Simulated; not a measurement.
A set of 12 reactions (ligand exchange), with CCSD(T)/CBS values in kJ/mol:

| reaction | ΔE |
| --- | --- |
| `CCS[Si](O)(O)O` + H₂S → `O[Si](O)(O)S` + `CCS` | 2.4 |
| `C#C[Si](F)(F)F` + `O[SiH](O)O` → `O[SiH](O)O[Si](F)(F)F` + `C#C` | -95.5 |
| `OC[SiH2]CCl` + H₂Te → `OC[SiH2][TeH]` + `CCl` | -67.0 |
| `CCS[Si](O)(O)O` + HCl → `O[Si](O)(O)Cl` + `CCS` | -40.6 |
| `B[CH2][AlH][OH]` + `C=CCN[SiH3]` → `BN([SiH3])CC=C` + `[CH3][AlH][OH]` | -107.1 |
| `CC(S)BO` + `OCO` → `OBOCO` + `CCS` | -123.7 |
| `BN(C)[SiH2]N` + `NB(O)Cl` → `BOB(N)Cl` + `CN[SiH2]N` | 23.4 |
| `CO[SiH](F)O[SiH2]F` + `[BH2][GeH2][OH]` → `[BH2][GeH2][O][SiH2]F` + `CO[SiH](O)F` | 0.3 |
| `[AlH2][Br]` + `CB(N)F` → `CB(F)[NH][AlH2]` + HBr | 73.8 |
| `OC1([SiH3])[SiH2]S1` + `[OH][Al]([F])[F]` → `[F][Al]([F])[O][SiH3]` + `OC1[SiH2]S1` | -105.9 |
| `C#C[Si](F)(F)F` + CH₃OH → `CO[Si](F)(F)F` + `C#C` | -77.2 |
| `[SiH3][C](=S)[GeH3]` + `O[Si]1(Cl)CO1` → `[SiH3]O[Si]1(Cl)CO1` + `S=[CH][GeH3]` | -103.1 |

Program: an electronic-structure code. Geometries: PBE0-D4/def2-TZVP. ΔE: electronic, gas phase. CCSD(T)/CBS is the MP2 limit (def2-TZVPP, def2-QZVPP) plus CCSD(T) − MP2 in def2-TZVPP, frozen cores. This one scheme is used for every species. DFT in def2-TZVPP. B3LYP here is the variant with VWN-RPA as its local correlation; programs differ in this. Elements past krypton have def2 core potentials. For Br, Ge, Te outer-core shells are correlated without core-valence functions, which leaves a few kJ/mol of doubt a bond. Scalar relativity is left out up to krypton. Each species was taken in one conformer, which may not be the lowest. Close contacts that the SMILES don't draw, and that count in the energies: Al···F 2.01 Å in `CB(F)[NH][AlH2]`.

(1) Give the mean, mean absolute and largest difference (level minus CCSD(T)/CBS, kJ/mol) for: PBE-D4, ωB97X-V, ωB97M-V, r2SCAN, PBE0, B3LYP, HF/def2-TZVPP, MP2/def2-TZVPP, SCS-MP2/def2-TZVPP, CCSD/def2-TZVPP, HF/def2-QZVPP, SCS-MP2/def2-QZVPP, HF/CBS(def2), CCSD/CBS(def2). (Best estimate.)

The largest T1 diagnostic in the set is 0.014, for `[SiH3][C](=S)[GeH3]` (customary mark 0.02).

CCSD(T)/CBS is a level of theory with its own doubt, and the functionals carry their triple-zeta basis error, so these figures describe this set and don't rank the functionals.

## Answers

(1) The program gave:
| level | mean | mean absolute | largest |
| --- | --- | --- | --- |
| PBE-D4 | 7.7 | 7.7 | 17.6 |
| ωB97X-V | -0.4 | 2.2 | 5.7 |
| ωB97M-V | 0.2 | 1.7 | 7.2 |
| r2SCAN | 0.8 | 2.5 | 6.4 |
| PBE0 | 2.5 | 5.1 | 10.2 |
| B3LYP | -2.5 | 6.5 | -12.0 |
| HF/def2-TZVPP | -12.5 | 17.9 | -40.8 |
| MP2/def2-TZVPP | 0.5 | 1.5 | 4.5 |
| SCS-MP2/def2-TZVPP | -1.9 | 2.5 | -7.9 |
| CCSD/def2-TZVPP | -2.1 | 3.3 | -9.5 |
| HF/def2-QZVPP | -13.6 | 18.7 | -43.0 |
| SCS-MP2/def2-QZVPP | -2.4 | 2.5 | -7.5 |
| HF/CBS(def2) | -13.8 | 18.8 | -43.3 |
| CCSD/CBS(def2) | -2.2 | 3.1 | -7.2 |

Wall-clock times of runs on species here (2 to 16 atoms): PBE-D4/def2-TZVPP single point (43 runs), 0.2 to 6.5 s each on 2 to 4 threads, plus one NVIDIA H100 GPU for 3 of the runs; wB97X-V/def2-TZVPP single point (43 runs), 0.45 to 18 s each on 2 to 4 threads, plus one NVIDIA H100 GPU for 3 of the runs; MP2/def2-QZVPP single point (34 runs), 4.2 to 49 s each on 2 to 4 threads, plus one NVIDIA H100 GPU for 3 of the runs; PBE0-D4/def2-TZVP vibrational analysis (32 runs), 1.5 s to 4.2 min each on 2 to 4 threads, plus one NVIDIA H100 GPU for one of the runs. They ran on various AMD EPYC, Arm Neoverse and Intel Xeon processors (where recorded). Some hosts and some GPUs were shared, and the program was a development build.
